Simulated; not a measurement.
All-electron atom: Ag I in [Kr] 4d10 7f1 (not the ground configuration).

Method: non-relativistic Kohn-Sham, SCAN, spin-polarised, spherical densities, point nucleus; open shells are filled with parallel spins first (spin-orbit coupling, left out, can overturn this in heavy ions); meta-GGA in the generalised Kohn-Sham scheme; relativity is left out, which matters for an element this heavy; computed with a radial shooting solver on a logarithmic mesh with Libxc functionals.

Energy parts (eV):
part                       energy
total                 -141504.657
kinetic                141446.158
electron-nucleus      -336660.095
Hartree                 57697.854
exchange-correlation    -3988.574

Orbitals (lengths in bohr, moments of r in powers of bohr; <r^-3> diverges for s and p1/2; r(max) is where P^2 peaks):
orbital  occ.  eigenvalue (eV)   r(max)      <r^4>      <r^-3>     <r^2>
1s up       1        -24582.75  0.02144  4.996e-06           -  0.001404
1s down     1        -24582.75  0.02144  4.996e-06           -  0.001404
2s up       1        -3565.456   0.1189  0.0009149           -   0.02317
2s down     1        -3565.456   0.1189  0.0009149           -   0.02317
2p up       3        -3314.662  0.09344  0.0006056        3321   0.01754
2p down     3        -3314.662  0.09344  0.0006056        3321   0.01754
3s up       1        -662.3830   0.3439    0.04165           -    0.1651
3s down     1        -662.3830   0.3439    0.04165           -    0.1651
3p up       3        -560.5774   0.3309    0.04159       586.2    0.1610
3p down     3        -560.5774   0.3309    0.04159       586.2    0.1610
3d up       5        -373.8577   0.2748    0.03775       91.02    0.1421
3d down     5        -373.8578   0.2748    0.03775       91.02    0.1421
4s up       1         -98.0262   0.8514      1.548           -     1.013
4s down     1         -98.0263   0.8514      1.548           -     1.013
4p up       3         -65.9502   0.8906      2.231       93.75     1.186
4p down     3         -65.9503   0.8906      2.231       93.75     1.186
4d up       5         -15.4618    1.029      10.84       8.588     2.280
4d down     5         -15.4618    1.029      10.83       8.588     2.280
7f up       1          -0.2100    75.72  2.920e+07  0.00009157      4729

The highest occupied level is 7f up at -0.210 eV. The electron density at the nucleus is 7.281e+04 e/bohr^3. Summed over all electrons, <r^2> = 4764 bohr^2, which gives a Langevin (diamagnetic) susceptibility term of -3.77e+03 x 10^-6 cm^3/mol. Virial ratio -V/T = 2.00041.

Time and hardware: the calculation behind this needed 0.26 s of wall time on one thread (processor not recorded).
